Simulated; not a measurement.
Ideal-gas functions of AlBrH3NSi, SMILES `Br[SiH]1[NH][AlH]1` at 600 K and 1 bar, from a frequency run at PBE0-D4/def2-TZVP.

Molar mass 152.0 g/mol, point group C1 (symmetry number 1), electronic degeneracy 1, moments of inertia 55.383, 434.689, 447.354 u Å². Harmonic wavenumbers (cm⁻¹, unscaled): 119, 187, 343, 416, 447, 510, 619, 645, 719, 805, 894, 956, 1954, 2200, 3596.

Use S(trans) = R[1.5 ln M + 2.5 ln T − 1.1517]; rotational temperatures θ = 24.2544 K / I; S(rot) = R[ln(√π/σ · √(T³/θAθBθC)) + 1.5]; for each mode x = 1.438777 ν̃/T, S = R[x/(eˣ − 1) − ln(1 − e⁻ˣ)] and H = RT x/(eˣ − 1); 1 cm⁻¹ = 0.0119627 kJ/mol; R = 8.31446 J/(mol·K).

By hand: the entropy, in J/(mol·K).

Translation 186.0. Rotation: θ = 0.4379, 0.0558, 0.0542 K, giving 124.6. Vibration, mode by mode: 18.77, 15.05, 10.17, 8.67, 8.12, 7.14, 5.75, 5.47, 4.74, 4.03, 3.40, 3.03, 0.44, 0.27, 0.01, in all 95.1. Electronic 0.0. Sum 405.7 J/(mol·K).

By hand: H − E and G − E in kJ/mol, counted from the electronic energy.

Zero-point energy ½ × 14410 × 0.0119627 = 86.2; thermal vibration 30.5; translation, rotation and pV give 4 RT = 20.0. H − E = 136.7 kJ/mol, and G − E = 136.7 − 600 × 405.7/1000 = -106.7 kJ/mol.

Vibration gives 23 % of the entropy, 18.8 J/(mol·K) of it from the mode under 150 cm⁻¹: soft modes count most, and the harmonic formula is weakest for them. The sum counts one conformer and one mirror image; others add a mixing term.

Wall-clock times of runs on this molecule (7 atoms): PBE0-D4/def2-TZVP relaxation, 29 s; PBE0-D4/def2-TZVP vibrational analysis, 1.7 min. They ran on 2 threads of Intel Xeon 6975P-C. The hosts were shared with other jobs. The program was a development build.
